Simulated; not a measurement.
C2H6Si, SMILES `[CH2][SiH2][CH2]` (charge 0, multiplicity 3).

Z-matrix (Å, degrees):
```
Si
H 1 1.4915
H 1 1.4921 2 105.10
C 1 1.8408 2 109.96 3 118.57
H 4 1.0844 1 122.94 2 126.70
H 4 1.0845 5 114.59 1 -179.73
C 1 1.8408 2 110.24 3 -118.38
H 7 1.0844 1 122.95 2 -120.34
H 7 1.0845 8 114.59 1 179.92
```
Charge 0, spin multiplicity 3.

Q: Give the CASSCF energy, the corrected energy and the weight of the reference for frozen-core fic-MRCISD+Q@CASSCF(2e,2o)/cc-pVTZ // B3LYP-D3(BJ)/def2-TZVP.

A: 
```yaml
CASSCF energy: -368.1162 Ha
corrected_energy: -368.5901 Ha
weight_of_the_reference: 0.874
```
